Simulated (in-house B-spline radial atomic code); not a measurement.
Rn⁶⁺. Computed with a B-spline radial atomic code. Model: all-electron spherical atom, spin shells full or empty, radial basis limit, no spin-orbit coupling, Breit or QED, empty-state partial waves extrapolated as (l+1/2)^-4, RPA, G0W0 and static COHSEX of the highest shell as one setting changes (uncorrelated shells keep exact exchange).

Without the two-electron picture change, core correlation of heavy ions comes too large.

Given: element Rn; charge 6; filled core Xe; hamiltonian one-electron scalar X2C; mean-field start PBE; highest l of empty states 9; nuclear rms radius 5.6915 fm; highest mean-field shell 6s.

Shell: 4f 7 7, 5d 5 5, 6s 1 1 (electrons up and down).

```tsv
lowest nl shells left uncorrelated	RPA correlation energy (hartree)	G0W0 level (eV)	G0W0 minus most complete (meV)	COHSEX level (eV)	removal by RPA minus most complete (meV)
0	-7.3731	-91.394	0	-93.699	0
1	-7.1113	-91.393	0.2	-93.698	-0.2
2	-6.8915	-91.395	-1.4	-93.702	1.6
3	-6.2572	-91.393	0.5	-93.698	0.4
4	-6.0543	-91.4	-6.7	-93.714	7.5
5	-5.4232	-91.398	-4.3	-93.713	6
6	-4.3692	-91.381	12.5	-93.684	-5.5
7	?	?	?	?	?
8	-3.6067	-91.417	-23.2	-93.772	23.7
9	-2.6319	-91.369	24.6	-93.698	-35.1
10	-1.2408	-91.168	225.9	-93.394	-179.6
11	-1.1079	-91.225	168.3	-93.507	-126
12	?	?	?	?	?
13	-0.059499	-89.826	1567.7	-91.345	-1823.6
```

What follows for lowest nl shells left uncorrelated = 12?

RPA correlation energy -0.70509 hartree; G0W0 level -91.14 eV; G0W0 minus most complete 254.1 meV; COHSEX level -93.384 eV; removal by RPA minus most complete -244.6 meV.

What follows for lowest nl shells left uncorrelated = 7?

RPA correlation energy -4.1802 hartree; G0W0 level -91.416 eV; G0W0 minus most complete -22.6 meV; COHSEX level -93.763 eV; removal by RPA minus most complete 27.3 meV.

Timing: 14 timed runs behind this took 3.1 to 23 s of wall time each (median 14 s), on one thread of Arm Neoverse N1. The hosts were shared with other jobs.
